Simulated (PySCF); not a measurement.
Predicted microwave data (PySCF 2.14.0, PBE0-D3(BJ)/def2-SVP geometry optimisation, gas phase) for one isomer of C4H7ClSi:

```
Rotational constants : A = 3320, B = 1427, C = 1046 MHz
Dipole components    : |μa| = 1.25 D, |μb| = 0.14 D, |μc| = 0.32 D
Inertial defect      : -23.44 u·Å²
κ                    : -0.67
```

Problem. Which structure is it? (One computed conformer of each.)
A. `[CH:1]#[C:2][CH2:3][C@@H:4]([SiH3:5])[Cl:6]` with C2–C3–C4–Si5 65°
B. `[SiH3][C@@H]1C=C(Cl)C1`

Solution. A. It is C#CC[C@@H]([SiH3])Cl, an asymmetric top, point group C1. The candidates at the same level (rigid rotor, commonest isotopes):

```json
{"SMILES": "[SiH3][C@@H]1C=C(Cl)C1", "A (MHz)": "7202", "B (MHz)": "1024", "C (MHz)": "1001", "μa (D)": "0.84", "μb (D)": "0.34", "μc (D)": "0.74", "Δ (u·Å²)": "-58.61", "point group": "–", "rotor": "–"}
{"SMILES": "C#CC[C@@H]([SiH3])Cl", "A (MHz)": "3320", "B (MHz)": "1427", "C (MHz)": "1046", "μa (D)": "1.25", "μb (D)": "0.14", "μc (D)": "0.32", "Δ (u·Å²)": "-23.44", "point group": "C1", "rotor": "asymmetric top"}
```

`[SiH3][C@@H]1C=C(Cl)C1` has A 117 % too high. No structure here is proved a minimum.

Timing: of two timed runs behind this (PBE0-D3(BJ)/def2-SVP geometry optimisation; inputs of 13 atoms), the shorter needed 22 s of wall time and the longer 59 s, on one thread of Arm Neoverse V1 or Intel Xeon 6975P-C. The hosts were shared with other jobs, which can slow a run.
